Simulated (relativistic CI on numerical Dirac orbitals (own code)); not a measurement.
Method of calculation: Dirac-Coulomb-Breit CI, KLI orbitals optimised for each configuration, QED by a radiative potential, unscaled Slater integrals (own radial code, finite nucleus).

The strongest absorption lines from the ground level of an ion, among the configurations computed and to levels below about 9050 eV (vacuum wavelength in nm, gf): 0.13777 (0.035), 0.13953 (0.031), 0.15753 (0.07), 0.16161 (0.071), 0.21477 (0.19), 0.23056 (0.27), 1.0455 (0.78), 5.6237 (0.064).

**Question.** Which ion is it?
A. Th79+
B. Th81+
C. Th77+
D. Bk86+

**Answer.** A. Th79+ has 11 electrons and the ground level 3s ²S1/2; the strongest line goes to 3p ²P°3/2. The pattern of lines fixes the number of electrons, and along that sequence the line energies rise steadily with the charge (about as its square where n changes within one kind of shell, about linearly where n is kept but much faster in heavy ions where fine structure, which grows about as Z⁴, sets the gap, and irregularly where shells cross), which fixes Z. Configurations outside the model, such as inner-shell arrays, can give stronger lines. At this charge energies of transitions that change n are usually good to better than 1 %, and those within a shell (Δn = 0) to a few per cent.

The run behind this took 0.62 s of wall time on one thread (processor not recorded).
